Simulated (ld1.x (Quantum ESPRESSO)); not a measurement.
**Which change was made? (Fr, PAW)**

| Item | Value |
| --- | --- |
| Element | francium |
| Generator | ld1.x (Quantum ESPRESSO) 7.5 |
| Type | PAW |
| Functional | PBE |
| Relativity | scalar-relativistic |
| Frozen core | [Xe] 4f14 5d10 |
| Valence charge | 9 |
| Reference configuration | 6s2 6p6 6d0 7s0 7p0 (charge +1) |
| Partial waves | 6s (bound): rcut 2.80, rcutus 3.15 bohr; 7s (bound, empty): rcut 2.80, rcutus 3.15 bohr; 6p (bound): rcut 3.75, rcutus 4.20 bohr; 7p (bound, empty): rcut 3.75, rcutus 4.20 bohr; 6d (bound, empty): rcut 4.10, rcutus 4.35 bohr; 6d channel at 0.3 Ry: rcut 4.10, rcutus 4.35 bohr |
| Local potential | all-electron potential smoothed inside 3.90 bohr (lloc = -1) |
| Core correction | Bessel-smoothed model core inside 1.85 bohr |
| Augmentation charge | PSQ, inside the norm-conserving radii |

Cutoffs, loose and tight: the cutoffs (Ry, on a coarse ladder) from which the occupation-weighted sum of valence levels, in a spherical-Bessel basis at the reference potential, stays within 10 and 1 mRy of its value at 400 Ry. They do not see the model core or the augmentation charge, which bear on the density cutoff. Test errors are all-electron minus pseudo excitation energies from the reference, over the configurations 6s2 6p6 6d0 7s1 7p0; 6s2 6p6 6d0 7s0.5 7p0; 6s2 6p6 6d0 7s0 7p1; 6s1 6p6 6d0 7s1 7p0; 6s2 6p6 6d0.5 7s0.5 7p0; 6s2 6p5 6d0 7s1 7p0; 6s2 6p6 6d1 7s0 7p0; variants that change the core or the reference have their own tests. The largest error is taken over the tests solved by every variant that gives reliable tests at all, those not shown here included: 6s2 6p6 6d0 7s0 7p1; 6s2 6p6 6d0 7s0.5 7p0; 6s2 6p6 6d0 7s1 7p0.

The base gives: outcome: generated, overlap not positive; bound ghosts: not determined (overlap not positive); largest test error (meV): +0.2.

After one change the result is: outcome: failed: chargeps: negative rho. Which change was it?
A. reference 6s2 6p6 7s1 7p0; wave 6d (bound): rcut 4.10, rcutus 4.35 bohr becomes 6d channel at 0.05 Ry: rcut 4.10, rcutus 4.35 bohr
B. type ultrasoft; local potential all-electron potential smoothed inside 3.45 bohr (lloc = -1); augmentation built from norm-conserving waves at rcut, not smoothed further
C. waves 6p (bound): rcut 3.75, rcutus 6.46 bohr; 7p (bound): rcut 3.75, rcutus 6.46 bohr

B. The others give: waves 6p (bound): rcut 3.75, rcutus 6.46 bohr; 7p (bound): rcut 3.75, rcutus 6.46 bohr → outcome: failed: compute_chi: phi_in too large before r_c | reference 6s2 6p6 7s1 7p0; wave 6d (bound): rcut 4.10, rcutus 4.35 bohr becomes 6d channel at 0.05 Ry: rcut 4.10, rcutus 4.35 bohr → outcome: generated; cutoff, loose: 8 Ry; cutoff, tight: 10 Ry; bound ghosts: none; largest test error (meV): test run stopped at test 1 of 5 (negative rho). A file whose overlap is not positive is unfit for use, and its test errors describe a broken file.

Timing: 4 timed runs behind this (2 unconverged or failed) lasted 0.12 to 1.5 s of wall time each, on one thread (processor not recorded).
